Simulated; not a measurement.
Neutral roentgenium, [Rn] 5f14 6d10 7s1. Calculated with a radial shooting solver on a logarithmic mesh with Libxc functionals: non-relativistic Kohn-Sham, exchange-only B88, spin-polarised, spherical densities, point nucleus. Every spin shell is full or empty, so the densities are truly spherical. Functionals are evaluated on that one density, not self-consistently. Rank these orbital-free kinetic functionals by their error against the exact value of the orbitals, and give that value: Thomas-Fermi, TF + vW, TF + vW/9, TF + vW/5, LC94, APBEK, revAPBEK, Perdew 92, Thakkar, Pearson, PG1, DePristo-Kress, Ernzerhof.

Answer. Exact: 40076.4 hartree. From best to worst, with 100 (|E| - |E exact|)/|E exact| (equal figures are ties): LC94 +0.04, APBEK +0.05, revAPBEK +0.17, DePristo-Kress -0.20, Ernzerhof -0.45, Perdew 92 -0.61, TF + vW/9 -0.62, Pearson -0.74, Thakkar -0.86, TF + vW/5 +2.20, Thomas-Fermi -4.14, PG1 +10.94, TF + vW +27.55.

Cost: the run behind this took 0.55 s of wall time on one thread (processor not recorded).
